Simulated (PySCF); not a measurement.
C₂H₆ClFSi, SMILES F[C@@H](Cl)C[SiH3]. Atoms are numbered in the order given.

```xyz
11

F     -1.1005    -1.3613     0.3877
C     -0.9710    -0.2699    -0.4172
Cl    -1.1322     1.2224     0.5986
C      0.3607    -0.3016    -1.1337
Si     1.9159    -0.2457    -0.0281
H     -1.8319    -0.2482    -1.1019
H      0.4067     0.5373    -1.8466
H      0.3908    -1.2305    -1.7296
H      1.7873    -1.1845     1.1187
H      3.0676    -0.6675    -0.8783
H      2.1700     1.1325     0.4702
```
Charge 0, spin multiplicity 1.

Geometry optimised at B3LYP-D3(BJ)/def2-SVP. The structure was generated by enumeration; whether it is a known compound was not checked. The values are those of a single conformer.

Calculation: PBE/def2-TZVP run with PySCF.

ESP charges are fitted to the potential on shells at 1.4 to 2.0 van der Waals radii. Atomic charges (e):

| atom | meta-Löwdin | ESP fit | Löwdin | Mulliken | IAO |
|---|---|---|---|---|---|
| F1 | -0.27 | … | 0.16 | -0.16 | -0.28 |
| C2 | 0.22 | -0.05 | -0.63 | 0.13 | 0.19 |
| Cl3 | -0.12 | … | 0.30 | -0.13 | -0.11 |
| C4 | -0.45 | -0.27 | -0.42 | -0.30 | -0.56 |
| Si5 | 0.42 | 0.24 | 0.23 | 0.12 | 0.55 |
| H6 | 0.13 | 0.16 | 0.13 | 0.12 | 0.16 |
| H7 | 0.14 | … | 0.16 | 0.13 | 0.17 |
| H8 | 0.14 | … | 0.16 | 0.13 | 0.17 |
| H9 | -0.07 | … | -0.03 | -0.01 | -0.10 |
| H10 | -0.08 | … | -0.03 | -0.03 | -0.11 |
| H11 | -0.07 | … | -0.03 | -0.01 | -0.10 |

**Question.** Complete the blanks. (An estimate is asked for; the answer gives what the named calculation found.)

**Answer.** 
- F1, ESP fit: -0.10
- Cl3, ESP fit: -0.10
- H7, ESP fit: 0.13
- H8, ESP fit: 0.15
- H9, ESP fit: -0.04
- H10, ESP fit: -0.08
- H11, ESP fit: -0.05

Computed Mayer and Wiberg (Löwdin basis) orders of the bonds:
```csv
bond,Mayer,Wiberg
F1–C2,1.09,1.73
C2–Cl3,1.08,1.59
C2–C4,1.01,1.31
C4–Si5,0.97,1.15
C2–H6,0.95,0.87
C4–H7,0.92,0.83
C4–H8,0.92,0.83
Si5–H9,0.95,0.96
Si5–H10,0.95,0.95
Si5–H11,0.95,0.96
```
